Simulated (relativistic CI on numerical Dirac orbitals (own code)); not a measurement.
One change at a time: Fr XXXIV

Base calculation: Dirac-Coulomb-Breit CI, KLI orbitals optimised for each configuration, model QED (radiative potential, 1s self-energy scaled to tabulated hydrogen-like ionisation energies), unscaled Slater integrals.

Configurations in the expansion (outside the closed core [Ar] 3d10 4p6 4d10): 4s²4f⁸, 4s²4f⁷5s, 4s²4f⁶5s², 4s4f⁹, 4f¹⁰, 4f⁹5s. Levels of other configurations are missing.

Variants: (1) valence Slater integrals scaled by 0.9; (2) QED terms removed; (3) one mean potential for all configurations. Shifts of the energy above 4s²4f⁸ ⁷F6, in cm⁻¹, for the lowest level and the first level of each name with at least 55 % of one term (blank where a level changes its place among those of its configuration and J or its character, or is not in the variant):

| Level | Base | Δ(1) | Δ(2) | Δ(3) |
| --- | --- | --- | --- | --- |
| 4s²4f⁸ ⁷F6 | 0.0 | 0.0 | 0.0 | 0.0 |
| 4s²4f⁸ ⁷F5 | 39699.6 | +2220.4 | -212.9 | -754.8 |
| 4s²4f⁸ ³O12 | 172187.8 | -7388.3 | -366.8 | -425.2 |
| 4s²4f⁸ ³M10 | 191696.4 | -8976.8 | -369.5 | -237.8 |

At this charge energies of transitions that change n are usually good to better than 1 %, and those within a shell (Δn = 0) to a few per cent. Terms inside the open d or f shell come out 10 to 20 % too wide with unscaled integrals.

Ionisation energy from the two ground configurations alone: base 1311.24 eV; valence Slater integrals scaled by 0.9 1311.96 eV. The NIST ASD value (theoretical) is 1320 eV.

LS names give the leading component of a level, which can be under half, so a name can repeat, a term be missing and a line seem to break the LS rules.

Time and hardware: 4 timed runs behind this took 0.59 to 0.74 s of wall time each, on one thread (processor not recorded).
